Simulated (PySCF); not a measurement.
Several molecules and their computed UV-vis stick spectra, shuffled. Method used: PySCF 2.14.0, density-fitted response routines, TDDFT PBE0/def2-SVPD, vertical, gas phase, core orbitals frozen in the response. Geometries: GFN2-xTB; one conformer of each isolated species. Triplets are in the Tamm–Dancoff approximation. Ions are computed without counter-ions or solvent.

A. `FP` (FH2P)
B. `[O-]C(=O)c1c(F)sc(n1)C` ([C5H3FNO2S]-)
C. `Clc1cccnc1` (C5H4ClN)
D. `C=C[Si@@H]1[SiH2][SiH2][SiH2]S1` (C2H10SSi4)
E. `Clc1ccccn1` (C5H4ClN)

Lowest singlet levels (six at most, fewer where fewer were computed) with oscillator strengths:

1. 3.73 eV (f 0.000); 3.80 eV (f 0.000); 4.22 eV (f 0.006); 4.26 eV (f 0.002); 4.36 eV (f 0.045); 4.62 eV (f 0.000); T1 3.44 eV
2. 5.11 eV (f 0.003); 5.34 eV (f 0.055); 5.38 eV (f 0.000); 6.05 eV (f 0.150); 6.66 eV (f 0.000); 6.91 eV (f 0.000); T1 4.14 eV
3. 4.82 eV (f 0.003); 5.07 eV (f 0.003); 5.11 eV (f 0.004); 5.40 eV (f 0.005); 5.56 eV (f 0.004); 5.91 eV (f 0.011); T1 4.22 eV
4. 4.83 eV (f 0.004); 5.14 eV (f 0.000); 5.33 eV (f 0.046); 6.05 eV (f 0.132); 6.66 eV (f 0.000); 6.95 eV (f 0.124); T1 4.11 eV
5. 5.60 eV (f 0.028); 7.48 eV (f 0.012); 7.60 eV (f 0.127); 7.89 eV (f 0.142); 9.60 eV (f 0.002); 9.75 eV (f 0.029); T1 4.30 eV

Question: Which spectrum belongs to which structure?

Answer: 1 = B, 2 = E, 3 = D, 4 = C, 5 = A.
- A: S1 at 5.60 eV, HOMO→LUMO (98%); Löwdin shares by element: HOMO phosphorus 62%, hydrogen 20%, fluorine 18%; LUMO phosphorus 58%, hydrogen 25%, fluorine 17%; HOMO -8.04 and LUMO -0.91 eV; point group Cs.
- B: S1 at 3.73 eV, HOMO-1→LUMO (74%), HOMO→LUMO (24%); Löwdin shares by element: HOMO oxygen 85%, carbon 7% or more; LUMO carbon 36% or more, sulfur 24%, nitrogen 17% (atoms not listed hold the other 23%); HOMO -2.11 and LUMO 2.67 eV; point group Cs, 3 of its 6 listed states under f = 0.0005.
- C: S1 at 4.83 eV, HOMO-1→LUMO (99%); Löwdin shares by element: HOMO carbon 50% or more, chlorine 26% (atoms not listed hold the other 24%); LUMO carbon 48% or more, nitrogen 22% (atoms not listed hold the other 29%); HOMO -7.60 and LUMO -1.21 eV; point group Cs, 2 of its 6 listed states under f = 0.0005.
- D: S1 at 4.82 eV, HOMO→LUMO (96%); Löwdin shares by element: HOMO sulfur 65%, silicon 18% or more, hydrogen 4% or more; LUMO silicon 66% (atoms not listed hold the other 34%); HOMO -7.00 and LUMO -1.11 eV.
- E: S1 at 5.11 eV, HOMO-1→LUMO (99%); Löwdin shares by element: HOMO carbon 48% or more, chlorine 26% (atoms not listed hold the other 26%); LUMO carbon 50% or more, nitrogen 22% (atoms not listed hold the other 28%); HOMO -7.59 and LUMO -1.20 eV; point group Cs, 3 of its 6 listed states under f = 0.0005.
C and D have S1 within 0.02 eV of each other; their strongest listed levels stand at 6.05 eV (f 0.132) and 5.91 eV (f 0.011).

Run times: 5 timed runs behind this (TDDFT PBE0/def2-SVPD; inputs of 4 to 17 atoms) needed 4.3 to 59 s of wall time each (median 22 s), on one thread of Arm Neoverse V1 or Arm Neoverse V2 (where recorded). Some hosts were shared with other jobs, which can slow a run.
